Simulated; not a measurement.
Program: an electronic-structure code.

Input file:

```yaml
accuracy: low
crystal:
  lattice:
    - [9.270784, 0.0, 0.0]
    - [0.0, 9.270784, 0.0]
    - [0.0, 0.0, 9.270784]
  atoms:
    - { symbol: O, position: [0.05012392, 0.35279738, 0.23186263] }
    - { symbol: C, position: [0.04803342, 0.38188398, 0.35335053] }
    - { symbol: S, position: [0.04173161, 0.40222337, 0.52270849] }
    - { symbol: O, position: [0.79113272, -0.04736748, 0.3812824] }
    - { symbol: C, position: [0.76906435, 0.02417947, 0.28357939] }
    - { symbol: S, position: [0.74392764, 0.14492287, 0.16402363] }
    - { symbol: O, position: [0.35496121, 0.11620058, 0.66651839] }
    - { symbol: C, position: [0.4106408, 0.16098781, 0.76905637] }
    - { symbol: S, position: [0.47912398, 0.2113617, 0.91397128] }
    - { symbol: O, position: [0.59704173, 0.80589743, 0.66353645] }
    - { symbol: C, position: [0.71853858, 0.77747053, 0.65629879] }
    - { symbol: S, position: [0.87482952, 0.72314116, 0.66449479] }
    - { symbol: O, position: [0.13205516, 1.05877987, 0.3585993] }
    - { symbol: C, position: [0.14423524, 0.98260317, 0.46013067] }
    - { symbol: S, position: [0.18480697, 0.87179948, 0.58203306] }
    - { symbol: O, position: [0.69327309, 0.76402677, -0.01033265] }
    - { symbol: C, position: [0.59690634, 0.80772614, 0.05240148] }
    - { symbol: S, position: [0.46968754, 0.86746347, 0.15784424] }
    - { symbol: O, position: [0.45750899, 0.51411015, 0.51845983] }
    - { symbol: C, position: [0.4200189, 0.54634438, 0.63324391] }
    - { symbol: S, position: [0.37377078, 0.58913285, 0.78683766] }
    - { symbol: O, position: [0.67638817, 0.46848988, 0.76615569] }
    - { symbol: C, position: [0.75684602, 0.45808269, 0.85692724] }
    - { symbol: S, position: [0.86722578, 0.43504694, 0.98172795] }
    - { symbol: O, position: [0.10428731, 0.11316519, 0.93199168] }
    - { symbol: C, position: [0.12130089, -0.00993918, 0.94432677] }
    - { symbol: S, position: [0.14326268, -0.17957906, 0.94880778] }
    - { symbol: O, position: [0.60259752, 0.43844039, 0.25809876] }
    - { symbol: C, position: [0.51339133, 0.35074516, 0.28365181] }
    - { symbol: S, position: [0.38392478, 0.24722241, 0.28489084] }
    - { symbol: O, position: [-0.06712452, 0.70182324, 0.21961749] }
    - { symbol: C, position: [0.05504356, 0.6810613, 0.23453342] }
    - { symbol: S, position: [0.2223904, 0.65328012, 0.24086911] }
    - { symbol: O, position: [0.70534772, 0.23894038, 0.50796473] }
    - { symbol: C, position: [0.78633937, 0.20343406, 0.59353378] }
    - { symbol: S, position: [0.89794101, 0.14924995, 0.71443222] }
basis:
  ecutwfc: 420.0
kpoints:
  mp_grid: { grid: [1, 1, 1] }
hamiltonian:
  xc: pbesol
scf:
  occupations: { method: fermi_dirac, width: 0.05 }
  lower_state_search: "off"
  max_iter: 3
md:
  timestep: 1
  n_steps: 25
  ensemble: nvt_nose_hoover
  temperature: 400.0
  initial_velocities: maxwell_boltzmann
  seed: 549454
  nose_hoover: { tau: 3.0, chain_length: 1 }
```

Run as:

```bash
$ dft run input.yaml --threads 2 --pin off --max-ram 5120MiB --backend cpu --events-out ev --progress --plain --runs-dir out
```

**Question.** Does this input run?

**Answer.** No converged result was reached.

```
[...]
Error: did not converge after 3 iterations: dr2 = 9.88e-3 (threshold 3.60e-8), under the density mixer `msr1`, which `scf.mixing.algorithm: auto` chose by the deck's other keys (type `scf.mixing.algorithm: msr1` to keep it); raise `scf.max_iter`, which need not help a stalled SCF, or adjust the mixing (`scf.mixing`) or, under a smearing, its width (`scf.occupations.width`, in either direction: another width is another result); this run sums exchange and correlation on more points than the dense …
```

The run behind this (36 atoms in its input, 3 SCF iterations) lasted 3.1 s of wall time on 2 threads of Intel Xeon Platinum 8259CL (Skylake/Cascade Lake), with a peak memory of 0.69 GiB. The host was shared, so the time is rough. The program was a development build.
